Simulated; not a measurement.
Results at the PBE0-D4/def2-TZVP geometry: LUMO energy (PBE/def2-TZVPP) 0.02 eV; size of the dipole moment (B3LYP/def2-TZVPP) 1.57 D; size of the dipole moment (PBE/def2-TZVPP) 1.48 D.

Each molecule was computed in one conformer, which needn't be the lowest.

Which molecule gave them?
A. `CC/C=C/C(C)(C)C`
B. `CCCOCC`
C. `C=C1CC(=O)O1`
D. `CC(C)(C)CO`

D. The others give `C=C1CC(=O)O1`: -1.36, 3.53, 3.30; `CC/C=C/C(C)(C)C`: -0.38, 0.03, 0.03; `CCCOCC`: 0.51, 1.19, 1.10.

B3LYP here is the variant with VWN-RPA as its local correlation; programs differ in this.

Wall time of a run on species here: PBE0-D4/def2-TZVP vibrational analysis, 2.5 min. It ran on 4 threads of Arm Neoverse V1. Shared host; development build.
